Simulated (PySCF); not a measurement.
Input for PySCF:
```python
from pyscf import gto, scf, dft

mol = gto.M(
    atom='''
O    -1.342264    0.456893    0.023446
Se    0.012101   -0.244836   -0.020512
O     1.290834    0.583660    0.063729
''',
    basis='6-31g**',
    charge=1,
    spin=1,
    verbose=3,
)

mf = dft.UKS(mol)
mf.xc = 'camb3lyp'
mf.kernel()
mf.analyze()
```

Question: Estimate the <S^2> that CAMB3LYP/6-31G** (PySCF) returns for this input.

Answer: 0.764

Question: Estimate the number of basis functions that CAMB3LYP/6-31G** returns for this input.

Answer: 60

These values belong to the state on which the SCF converged, which isn't shown to be the lowest.
